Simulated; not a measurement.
Reactions of C2H7OSb (`C[O][SbH][CH3]`).

Computed with an electronic-structure code on PBE0-D4/def2-TZVP structures; ΔE is electronic, products minus reactants. CCSD(T)/CBS adds triple-zeta CCSD(T) − MP2 to the extrapolated MP2 energy (def2 sets, frozen cores). This one scheme is used for every species. DFT in def2-TZVPP. Elements past krypton have def2 core potentials. For Sb, Se, Sn outer-core shells are correlated without core-valence functions, which leaves a few kJ/mol of doubt a bond. Scalar relativity is left out up to krypton. One conformer a species, not always the lowest.

```
                                                                 reaction  CCSD/CBS(def2) (eV)  ωB97M-V (eV)  PBE-D4 (eV)  CCSD(T)/CBS(def2) (eV)
                          `C[O][SbH][CH3]` + NH₃ → `C[O][SbH][NH2]` + CH₄                -0.28         -0.32        -0.32                   -0.28
                        `C[O][SbH][CH3]` + H₂O → `[CH3][SbH][OH]` + CH₃OH                 0.00         -0.03        -0.01                    0.02
                     `C[O][SbH][CH3]` + `CCC` → `C[O][SbH][CH](C)C` + CH₄                -0.02         -0.03        -0.06                   -0.06
      `C[O][SbH][CH3]` + `C[SiH](C)C` → `[CH3][SbH][CH3]` + `CO[SiH](C)C`                -0.79         -0.76        -0.65                   -0.77
        `C[O][SbH][CH3]` + `FB(Cl)[SeH]` → `[CH3][SbH][SeH]` + `COB(F)Cl`                -1.57         -1.57        -1.48                   -1.53
`C[O][SbH][CH3]` + `[OH][SnH2][OH]` → `[CH3][SbH][OH]` + `C[O][SnH2][OH]`                 0.05          0.07         0.09                    0.06
                                     `C[O][SbH][CH3]` → `C[CH2][SbH][OH]`                -0.53         -0.50        -0.49                   -0.54
                        `C[O][SbH][CH3]` + `CCO` → `CC[O][SbH][O]C` + CH₄                -0.60         -0.63        -0.64                   -0.63
                      `C[O][SbH][CH3]` + H₂Se → `[CH3][SbH][SeH]` + CH₃OH                -0.72         -0.68        -0.73                   -0.71
                      `C[O][SbH][CH3]` + CH₃SH → `C[S][SbH][CH3]` + CH₃OH                -0.48         -0.46        -0.52                   -0.48
```

Largest T1 diagnostic: 0.014, for `CC[O][SbH][O]C`.

Wall times of runs on species here (3 to 17 atoms): PBE-D4/def2-TZVPP single point (23 runs), 0.25 to 7.5 s each on 2 to 4 threads, plus one NVIDIA H100 GPU for 2 of the runs; B97M-V/def2-TZVPP single point (18 runs), 0.55 to 15 s each on 2 to 4 threads, plus one NVIDIA H100 GPU for one of the runs; PBE0-D4/def2-TZVP relaxation (23 runs), 0.8 s to 2 min each on 2 to 4 threads, plus one NVIDIA H100 GPU for 3 of the runs; PBE0-D4/def2-TZVP vibrational analysis (17 runs), 0.8 s to 4.1 min each on 2 to 4 threads. They ran on various AMD EPYC, Arm Neoverse and Intel Xeon processors (where recorded). Some hosts and some GPUs were shared with other jobs. The program was a development build.
